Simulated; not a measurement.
Reactions of `N#C[SiH2]Cl`.

Program: an electronic-structure code. Geometries: PBE0-D4/def2-TZVP. ΔE: electronic, gas phase. CBS: MP2 limit from def2 TZ/QZ plus the TZ coupled-cluster correction, frozen cores. This one scheme is used for every species, atoms too. Functionals use def2-TZVPP. B3LYP here is the variant with VWN-RPA as its local correlation; programs differ in this. No spin–orbit coupling; open shells (•) take unrestricted orbitals. Spin–orbit coupling would lower the free atoms: a little for F. Elements past krypton have def2 core potentials. Bonds to Ga, In are less sure, by a few kJ/mol each and by 10 to 20 or more in all where they break to atoms, as the def2 sets lack core-valence functions. Scalar relativity is left out up to krypton. Each species was taken in one conformer, which may not be the lowest.

```csv
reaction,B3LYP-D4 (kJ/mol),CCSD(T)/CBS(def2) (kJ/mol)
`N#C[SiH2]Cl` + `[F][AlH2]` → `[F][AlH][SiH2]Cl` + `C#N`,32,33
`N#C[SiH2]Cl` + F• → `N#C[SiH]Cl`• + H–F,-185,-186
`N#C[SiH2]Cl` + `OC(F)F` → `OC(F)(F)[SiH2]Cl` + `C#N`,64,67
`N#C[SiH2]Cl` + `C[SiH2]F` → `C[SiH](F)[SiH2]Cl` + `C#N`,39,42
`N#C[SiH2]Cl` + `[GaH3]` → `N#C[SiH2][GaH2]` + HCl,63,64
`N#C[SiH2]Cl` + `CNC(C)C` → `CC(C)N(C)[SiH2]Cl` + `C#N`,-37,-36
`N#C[SiH2]Cl` + `[OH][GaH2]` → `N#C[O][GaH2]` + `[SiH3]Cl`,72,93
`N#C[SiH2]Cl` + `[F][InH][Cl]` → `N#[C][In]([F])[Cl]` + `[SiH3]Cl`,27,19
`N#C[SiH2]Cl` + `N[Si](Cl)(Cl)Cl` → `Cl[SiH2]N[Si](Cl)(Cl)Cl` + `C#N`,-36,-36
`N#C[SiH2]Cl` + BH₃ → `B[SiH2]C#N` + HCl,100,101
```

Largest T1 diagnostic: 0.022, for `N#C[SiH]Cl`•.

Wall-clock times of runs on species here (2 to 19 atoms): PBE0-D4/def2-TZVPP single point (24 runs), 0.15 to 5.5 s each on 2 to 4 threads, plus one NVIDIA H100 GPU for 2 of the runs; PBE0-D4/def2-TZVP vibrational analysis (21 runs), 1.2 s to 3.9 min each on 2 to 4 threads. They ran on various AMD EPYC, Arm Neoverse and Intel Xeon processors (where recorded). Some hosts and some GPUs were shared, and the program was a development build.
